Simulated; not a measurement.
Ba+, 55 electrons, occupied as [Xe] 6s1.

Calculated with a radial shooting solver on a logarithmic mesh with Libxc functionals: scalar-relativistic Kohn-Sham, LDA (Slater exchange, Perdew-Wang correlation), spin-unpolarised, spherical densities, point nucleus.

Energy parts (eV):
| part | energy |
|---|---|
| total | -221204.29 |
| kinetic | 233468.48 |
| electron-nucleus | -535103.63 |
| Hartree | 85629.07 |
| exchange-correlation | -5198.20 |

Orbitals (lengths in bohr, moments of r in powers of bohr; r(90%) holds 90 % of the orbital's charge):
| orbital | occ. | eigenvalue (eV) | <1/r> | r(90%) |
|---|---|---|---|---|
| 1s | 2 | -37226.69 | 60.65 | 0.0461 |
| 2s | 2 | -5890.003 | 13.95 | 0.170 |
| 2p | 6 | -5284.980 | 13.27 | 0.157 |
| 3s | 2 | -1247.399 | 5.036 | 0.429 |
| 3p | 6 | -1053.417 | 4.780 | 0.435 |
| 3d | 10 | -770.9112 | 4.533 | 0.418 |
| 4s | 2 | -249.0636 | 2.086 | 0.970 |
| 4p | 6 | -186.4230 | 1.921 | 1.04 |
| 4d | 10 | -95.4539 | 1.655 | 1.21 |
| 5s | 2 | -39.5447 | 0.8093 | 2.35 |
| 5p | 6 | -24.4937 | 0.6833 | 2.80 |
| 6s | 1 | -7.8207 | 0.2956 | 6.14 |

The highest occupied level is 6s at -7.821 eV. Summed over all electrons, <r^2> = 65.00 bohr^2, which gives a Langevin (diamagnetic) susceptibility term of -51.5 x 10^-6 cm^3/mol. The density falls to 0.001 e/bohr^3 at r = 4.71 bohr. For comparison, the ionisation energy in NIST's Atomic Spectra Database is 10.004 eV (measured). In exact Kohn-Sham theory the highest level is minus the ionisation energy, but local and semilocal functionals leave it too shallow, through self-interaction and a potential that decays too fast; potentials with the right tail come closer.

Beside tabulated values, note that spin-unpolarised runs miss the spin-polarisation part of the exchange energy of open shells.

Timing: the run behind this took 0.17 s of wall time on one thread of Arm Neoverse N1. The host was shared with other jobs.
